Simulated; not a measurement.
```yaml
crystal:
  periodic: [false, false, false]
  atoms:
    - {symbol: As, position_ang: [-2.265800, 1.786830, 0.328613]}
    - {symbol: Se, position_ang: [-2.948219, 0.104174, 1.692976]}
    - {symbol: Se, position_ang: [0.198754, 2.220412, 0.938457]}
    - {symbol: Se, position_ang: [-1.778331, 0.184726, -1.536587]}
    - {symbol: Se, position_ang: [0.089913, 0.866411, -2.769723]}
    - {symbol: Se, position_ang: [2.398611, -1.952273, -1.582546]}
    - {symbol: Se, position_ang: [1.932522, -2.588231, 0.687720]}
    - {symbol: Se, position_ang: [2.019481, 0.391726, -1.452589]}
    - {symbol: Se, position_ang: [-0.150147, -1.480175, 1.253259]}
    - {symbol: Se, position_ang: [0.503206, 0.466400, 2.440419]}
basis:
  gaussian: {orbitals: def2-TZVPD}
total_charge: -1
magnetization: {spin_polarized: true, initial_magnetization: 2}
hamiltonian: {xc: pbe0, dispersion: d4}
scf: {omitted_lower_state_checks: [starts]}
output: {orbitals: {seedname: orbitals}}
```

```sh
$ dft run in.yaml --threads 4 --pin off --events-out ev --progress --plain --max-ram 6963MiB
```

Task: Does this run fit into the memory that it is given?

Result: No. It has 567 basis functions, and the program plans for 18 GiB where 7 GiB are given.

Timing: the PBE0-D4/def2-TZVPD single point behind this (10 atoms in its input) lasted 15 s of wall time on 4 threads of Arm Neoverse V2. The host was shared with other jobs. The program was a development build.
